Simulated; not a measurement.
Reactions of BFH₄SeSi (`B[SiH](F)[SeH]`).

Isolated molecules relaxed with PBE0-D4/def2-TZVP; ΔE leaves out vibrations. CCSD(T)/CBS adds triple-zeta CCSD(T) − MP2 to the extrapolated MP2 energy (def2 sets, frozen cores). This one scheme is used for every species. For Br, Ga, Se outer-core shells are correlated without core-valence functions, which leaves a few kJ/mol of doubt a bond. Scalar relativity is left out up to krypton. One conformer a species, not always the lowest. Close contacts that the SMILES don't draw, and that count in the energies: Se···B 2.25 Å in `B[SiH](F)[SeH]`; Br···B 2.66 Å in `B[SiH](F)Br`.

(1) Order these by ΔE at CCSD(T)/CBS, lowest first. (An estimate is asked.)
A. `B[SiH](F)[SeH]` + `NCOCO` → `BCOCO` + `N[SiH](F)[SeH]`
B. `B[SiH](F)[SeH]` + `CO[SiH3]` → `C[SiH](F)[SeH]` + `BO[SiH3]`
C. `B[SiH](F)[SeH]` + `N[Si](O)(F)F` → `N[SiH](F)[SeH]` + `B[Si](O)(F)F`
D. `B[SiH](F)[SeH]` + CH₃OH → `CO[SiH](F)[SeH]` + BH₃
E. `B[SiH](F)[SeH]` + `OPO` → `OP(O)[SeH]` + `B[SiH2]F`
F. `B[SiH](F)[SeH]` + H₂O → `B[SiH](O)F` + H₂Se
G. `B[SiH](F)[SeH]` + `[F][GaH][Br]` → `B[SiH](F)Br` + `[F][GaH][SeH]`
H. `B[SiH](F)[SeH]` + `CN1C[SiH2]1` → `BN1C[SiH2]1` + `C[SiH](F)[SeH]`

Largest T1 diagnostic: 0.014, for `BN1C[SiH2]1`.

Results:

(1) B (-256.5 kJ/mol), H (-232.2 kJ/mol), A (-141.5 kJ/mol), D (-115.1 kJ/mol), F (-17.9 kJ/mol), G (+4.5 kJ/mol), C (+24.5 kJ/mol), E (+57.5 kJ/mol).

Wall-clock times of runs on species here (3 to 12 atoms): PBE0-D4/def2-TZVP relaxation (23 runs), 0.8 to 93 s each; PBE0-D4/def2-TZVP vibrational analysis (20 runs), 0.8 s to 2.8 min each. They ran on 2 to 4 threads of various AMD EPYC, Arm Neoverse and Intel Xeon processors (where recorded). Some hosts were shared, and the program was a development build.
